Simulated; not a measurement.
Species: Si5H12, net charge 0, singlet state. SMILES: [SiH3][SiH2][SiH2][SiH2][SiH3]

Atoms: Si1, Si2, Si3, Si4, Si5, H6, H7, H8, H9, H10, H11, H12, H13, H14, H15, H16, H17. Bonds: Si1-Si2, Si1-H6, Si1-H7, Si1-H8, Si2-Si3, Si2-H9, Si2-H10, Si3-Si4, Si3-H11, Si3-H12, Si4-Si5, Si4-H13, Si4-H14, Si5-H15, Si5-H16, Si5-H17.

Optimised bond lengths (Å) and angles (degrees) at several levels: PBE/def2-TZVP with the program; r2SCAN/def2-TZVP with the program; B3LYP-D3(BJ)/def2-TZVP with the program; PBE0/def2-TZVP with the program; wB97X-V/def2-TZVP with the program.

```json
[
 {"coordinate": "Si1-Si2", "PBE/def2-TZVP": "2.350", "r2SCAN/def2-TZVP": "(withheld)", "B3LYP-D3(BJ)/def2-TZVP": "2.344", "PBE0/def2-TZVP": "2.341", "wB97X-V/def2-TZVP": "2.341"},
 {"coordinate": "Si1-H6", "PBE/def2-TZVP": "1.497", "r2SCAN/def2-TZVP": "(withheld)", "B3LYP-D3(BJ)/def2-TZVP": "1.483", "PBE0/def2-TZVP": "1.488", "wB97X-V/def2-TZVP": "1.485"},
 {"coordinate": "Si2-H9", "PBE/def2-TZVP": "1.500", "r2SCAN/def2-TZVP": "(withheld)", "B3LYP-D3(BJ)/def2-TZVP": "1.486", "PBE0/def2-TZVP": "1.491", "wB97X-V/def2-TZVP": "1.488"},
 {"coordinate": "Si2-Si1-H6", "PBE/def2-TZVP": "110.8", "r2SCAN/def2-TZVP": "111.1", "B3LYP-D3(BJ)/def2-TZVP": "111.5", "PBE0/def2-TZVP": "110.8", "wB97X-V/def2-TZVP": "111.1"},
 {"coordinate": "Si2-Si1-H7", "PBE/def2-TZVP": "110.1", "r2SCAN/def2-TZVP": "110.1", "B3LYP-D3(BJ)/def2-TZVP": "109.9", "PBE0/def2-TZVP": "110.0", "wB97X-V/def2-TZVP": "109.9"}
]
```

What belongs in the gaps?


- Si1-Si2, r2SCAN/def2-TZVP: 2.340
- Si1-H6, r2SCAN/def2-TZVP: 1.487
- Si2-H9, r2SCAN/def2-TZVP: 1.490
